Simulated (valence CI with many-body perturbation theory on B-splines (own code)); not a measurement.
**Level structure of Md LII**

Level of theory: relativistic CI+MBPT: four valence electrons over a frozen Dirac-Fock core [Kr] 4d10, radial functions for each j: 7 s, 7 p, 7 d, 7 f, 4 g, 2 h, with the one-electron correlation potential Σ1, the two-electron term Σ2, the three-electron term Σ3, Breit, model QED; selected CI, second order for the rest, scaled by the run's own slope (own B-spline code, finite nucleus).

The last digits are not significant, and no measured levels were compared; by estimate large intervals hold to a few tenths of a per cent, small ones and those within an open d or f shell to about a per cent. The list stops below the first excitations out of the core.

Levels 46 to 90 of 107, with energies above the lowest level, (4f5/2^4) J=4. "Leading %" is the weight of the configuration and term that name the level; weights of strongly mixed levels are sums over their largest components and can fall short. In the jj column 3d3/2^4 stands for four electrons in 3d with j = 3/2. Lifetimes count E1, E2, E3, M1 and M2 decay at the calculated energies, and are blank where another channel may lead or the interval is too uncertain; long ones can be off by a factor of two.

| No. | Configuration | Term | J | E (cm⁻¹) | Leading % | g | Lifetime | Leading jj |
| --- | --- | --- | --- | --- | --- | --- | --- | --- |
| 46 | 4f4 | 3H | 5 | 503550 | 36 | 1.098 |  | 4f5/2^2 4f7/2^2 (86 %) |
| 47 | 4f4 | 5D | 2 | 506250 | 46 | 1.199 | 5.13 μs | 4f5/2^2 4f7/2^2 (92 %) |
| 48 | 4f4 | 3G | 4 | 508190 | 53 | 1.001 | 10.7 μs | 4f5/2^2 4f7/2^2 (95 %) |
| 49 | 4f4 | 3G | 3 | 509970 | 48 | 0.948 | 14.2 μs | 4f5/2^2 4f7/2^2 (91 %) |
| 50 | 4f4 | 5D | 3 | 512500 | 38 | 1.189 | 8.39 μs | 4f5/2^2 4f7/2^2 (90 %) |
| 51 | 4f4 | 1L | 8 | 518810 | 52 | 1.046 | 35.9 μs | 4f5/2^2 4f7/2^2 (99 %) |
| 52 | 4f4 | 5D | 0 | 525060 | 57 |  | 2.91 μs | 4f5/2^2 4f7/2^2 (94 %) |
| 53 | 4f4 | 3K | 7 | 529310 | 58 | 1.060 |  | 4f5/2^2 4f7/2^2 (98 %) |
| 54 | 4f4 | 3H | 5 | 552250 | 44 | 1.027 |  | 4f5/2^2 4f7/2^2 (88 %) |
| 55 | 4f4 | 3F | 3 | 554340 | 30 | 1.039 | 6.32 μs | 4f5/2^2 4f7/2^2 (90 %) |
| 56 | 4f4 | 1I | 6 | 556310 | 44 | 1.031 | 36.5 μs | 4f5/2^2 4f7/2^2 (93 %) |
| 57 | 4f4 | 3G | 4 | 562700 | 32 | 1.041 | 11.5 μs | 4f5/2^2 4f7/2^2 (91 %) |
| 58 | 4f4 | 3K | 7 | 567450 | 48 | 1.058 | 2.54 μs | 4f5/2 4f7/2^3 (94 %) |
| 59 | 4f4 | 3P | 2 | 568960 | 36 | 1.132 | 20.0 μs | 4f5/2^2 4f7/2^2 (88 %) |
| 60 | 4f4 | 3P | 1 | 578520 | 50 | 1.125 |  | 4f5/2^2 4f7/2^2 (89 %) |
| 61 | 4f4 | 5I | 8 | 582730 | 46 | 1.088 | 3.60 μs | 4f5/2 4f7/2^3 (92 %) |
| 62 | 4f4 | 3G | 4 | 600180 | 32 | 1.012 | 4.33 μs | 4f5/2^2 4f7/2^2 (58 %) |
| 63 | 4f4 | 3F | 2 | 611720 | 42 | 1.116 | 3.55 μs | 4f5/2 4f7/2^3 (52 %) |
| 64 | 4f4 | 3H | 6 | 619010 | 55 | 1.139 | 5.57 μs | 4f5/2 4f7/2^3 (65 %) |
| 65 | 4f4 | 3L | 9 | 621960 | 73 | 1.076 | 6.06 μs | 4f5/2 4f7/2^3 (100 %) |
| 66 | 4f4 | 3I | 5 | 625740 | 25 | 1.096 | 2.68 μs | 4f5/2 4f7/2^3 (94 %) |
| 67 | 4f4 | 3D | 1 | 626870 | 56 | 0.719 | 2.91 μs | 4f5/2 4f7/2^3 (97 %) |
| 68 | 4f4 | 3H | 4 | 628660 | 31 | 1.042 | 3.22 μs | 4f5/2 4f7/2^3 (69 %) |
| 69 | 4f4 | 3F | 3 | 629630 | 40 | 1.185 | 3.41 μs | 4f5/2 4f7/2^3 (97 %) |
| 70 | 4f4 | 3F | 2 | 643390 | 42 | 1.135 | 3.80 μs | 4f5/2 4f7/2^3 (56 %) |
| 71 | 4f4 | 3H | 6 | 651150 | 70 | 1.115 |  | 4f5/2^2 4f7/2^2 (54 %) |
| 72 | 4f4 | 3I | 7 | 653270 | 50 | 1.058 |  | 4f5/2 4f7/2^3 (98 %) |
| 73 | 4f4 | 3F | 4 | 658840 | 29 | 1.127 |  | 4f5/2^2 4f7/2^2 (59 %) |
| 74 | 4f4 | 3M | 10 | 659270 | 54 | 1.046 |  | 4f5/2 4f7/2^3 (97 %) |
| 75 | 4f4 | 1G | 4 | 667880 | 47 | 1.052 |  | 4f5/2 4f7/2^3 (89 %) |
| 76 | 4f4 | 3H | 5 | 677400 | 35 | 1.119 | 2.94 μs | 4f5/2 4f7/2^3 (89 %) |
| 77 | 4f4 | 3G | 3 | 678370 | 45 | 0.926 | 2.42 μs | 4f5/2 4f7/2^3 (92 %) |
| 78 | 4f4 | 3H | 6 | 681400 | 30 | 1.054 |  | 4f5/2 4f7/2^3 (95 %) |
| 79 | 4f4 | 1D | 2 | 684590 | 53 | 0.971 |  | 4f5/2 4f7/2^3 (86 %) |
| 80 | 4f4 | 3G | 5 | 686470 | 52 | 1.091 |  | 4f5/2 4f7/2^3 (90 %) |
| 81 | 4f4 | 1I | 6 | 691140 | 40 | 1.073 |  | 4f5/2 4f7/2^3 (80 %) |
| 82 | 4f4 | 1G | 4 | 699890 | 34 | 1.059 | 4.10 μs | 4f5/2 4f7/2^3 (77 %) |
| 83 | 4f4 | 3F | 3 | 702690 | 39 | 1.146 | 3.12 μs | 4f5/2 4f7/2^3 (94 %) |
| 84 | 4f4 | 3K | 8 | 711330 | 49 | 1.053 |  | 4f5/2 4f7/2^3 (98 %) |
| 85 | 4f4 | 3I | 7 | 726530 | 58 | 1.080 |  | 4f5/2 4f7/2^3 (98 %) |
| 86 | 4f4 | 3P | 2 | 737420 | 37 | 1.184 |  | 4f5/2^2 4f7/2^2 (61 %) |
| 87 | 4f4 | 3H | 4 | 746660 | 55 | 0.979 | 3.75 μs | 4f5/2 4f7/2^3 (72 %) |
| 88 | 4f4 | 3D | 1 | 757640 | 51 | 0.976 | 2.32 μs | 4f5/2 4f7/2^3 (93 %) |
| 89 | 4f4 | 3F | 2 | 759340 | 53 | 1.000 | 3.09 μs | 4f5/2 4f7/2^3 (84 %) |
| 90 | 4f4 | 1F | 3 | 759700 | 53 | 1.054 |  | 4f5/2 4f7/2^3 (94 %) |

Where two levels of one J and parity lie close, their mixing, g and order are uncertain.

Run time: the run behind this took 2.2 min (wall time) on one thread of Intel Xeon at 2.3 GHz. The host was shared with other jobs, which can slow a run.
